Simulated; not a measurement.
Values are calculated unless marked as measured or tabulated.
Isoelectronic series with 36 electrons, all held in the configuration [Kr], which need not be the ground one along the series. Code: a radial shooting solver on a logarithmic mesh with Libxc functionals. Model: Dirac Kohn-Sham, PBE, spin-unpolarised, spherical densities, finite nucleus; Fermi nuclear charge, rms radius of each element as measured or else 0.836 A^(1/3) + 0.57 fm. Total energies (hartree) and mean radii <r> (bohr):

| ion | E (hartree) | 4p3/2 | 4p1/2 | 4s1/2 |
|---|---|---|---|---|
| Kr | -2790.45584 | 1.962 | 1.914 | 1.572 |
| Nb5+ | -3815.18980 | 1.236 | 1.212 | 1.123 |
| Pd10+ | -5018.03249 | 0.9415 | 0.9213 | 0.8835 |
| Sb15+ | -6402.82805 | 0.7679 | 0.7489 | 0.7308 |
| Ba20+ | -7974.7324 | 0.6506 | 0.6319 | 0.6235 |
| Pm25+ | -9740.0905 | 0.5651 | 0.5462 | 0.5431 |
| Dy30+ | -11706.4859 | 0.4997 | 0.4802 | 0.4804 |
| Lu35+ | -13883.1201 | 0.4479 | 0.4276 | 0.4298 |
| Os40+ | -16281.0342 | 0.4057 | 0.3845 | 0.3879 |
| Tl45+ | -18913.4281 | 0.3705 | 0.3483 | 0.3526 |
| Rn50+ | -21796.0526 | 0.3408 | 0.3174 | 0.3222 |
| Pa55+ | -24949.4618 | 0.3154 | 0.2906 | 0.2958 |
| Cm60+ | -28397.3065 | 0.2932 | 0.2670 | 0.2724 |
| Md65+ | -32170.9997 | 0.2738 | 0.2459 | 0.2515 |
| Sg70+ | -36309.8687 | 0.2566 | 0.2269 | 0.2327 |
| Rg75+ | -40864.8853 | 0.2413 | 0.2094 | 0.2154 |
| Lv80+ | -45904.5561 | 0.2275 | 0.1933 | 0.1995 |

Timing: 17 timed runs behind this took 0.08 to 0.09 s of wall time each (median 0.09 s), on one thread (processor not recorded).
